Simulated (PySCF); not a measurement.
## SMILES ClB/C=C\[Se-], [C$_{2}$H$_{3}$BClSe]-, charge -1

Molfile (atoms numbered from 1):
```
C2H3BClSe
     RDKit          3D

  8  7  0  0  0  0  0  0  0  0999 V2000
   -2.7997    0.9487    0.6099 Cl  0  0  0  0  0  0  0  0  0  0  0  0
   -1.9509   -0.6342    0.6208 B   0  0  0  0  0  0  0  0  0  0  0  0
   -0.4719   -0.8452    0.6508 C   0  0  0  0  0  0  0  0  0  0  0  0
    0.6242    0.0193    0.6775 C   0  0  0  0  0  0  0  0  0  0  0  0
    0.7711    1.8378    0.6899 Se  0  0  0  0  0  1  0  0  0  0  0  0
   -2.7181   -1.5831    0.6004 H   0  0  0  0  0  0  0  0  0  0  0  0
   -0.1785   -1.9081    0.6516 H   0  0  0  0  0  0  0  0  0  0  0  0
    1.6008   -0.4954    0.6946 H   0  0  0  0  0  0  0  0  0  0  0  0
  1  2  1  0
  2  3  1  0
  3  4  2  0
  4  5  1  0
  2  6  1  0
  3  7  1  0
  4  8  1  0
M  CHG  1   5  -1
M  END
```

The calculation used GIAO KT3/aug-pcSseg-1 magnetisability, rotational g tensor and spin-rotation constants, non-relativistic, gas phase (PySCF). Geometry: PBE0-D3(BJ)/def2-SVP.

The calculation is non-relativistic, which matters for the atoms heavier than Zn. For an ion the centre-of-mass motion in the field is neglected.

Problem. Give the nuclear spin-rotation constants along the inertial axes (H = +C I·J) beside the isotropic shieldings.

Solution. Rotational constants 4.4816, 1.2567, 0.9815 GHz. A star marks the isotopologue with that one atom substituted, in its own axes.
| atom | isotope | Caa (kHz) | Cbb (kHz) | Ccc (kHz) | mean (kHz) | σ (ppm) |
| --- | --- | --- | --- | --- | --- | --- |
| Cl1 | 35Cl | 1.619 | 0.251 | 0.087 | 0.652 | 785.8 |
| B2 | 11B | 1.346 | 0.433 | 0.185 | 0.654 | 64.0 |
| H6 | 1H | 0.253 | -0.054 | -0.062 | 0.046 | 26.1 |
| H7 | 1H | -0.349 | 0.167 | -0.091 | -0.091 | 24.8 |
| H8 | 1H | 0.218 | 0.044 | -0.050 | 0.071 | 20.8 |
| C3 | 13C* | 1.280 | 0.643 | 0.162 | 0.695 | 54.3 |
| C4 | 13C* | 2.646 | 0.677 | 0.167 | 1.163 | -20.3 |
| Se5 | 77Se* | 15.223 | 3.708 | 1.501 | 6.810 | 773.6 |

For the geometry as given, no vibrational averaging.

Run time: the PySCF run behind this (8 atoms in its input) took 30 s on one thread of Intel Xeon Platinum 8375C, with a peak memory of 0.76 GiB. The host was shared, so the time is rough.
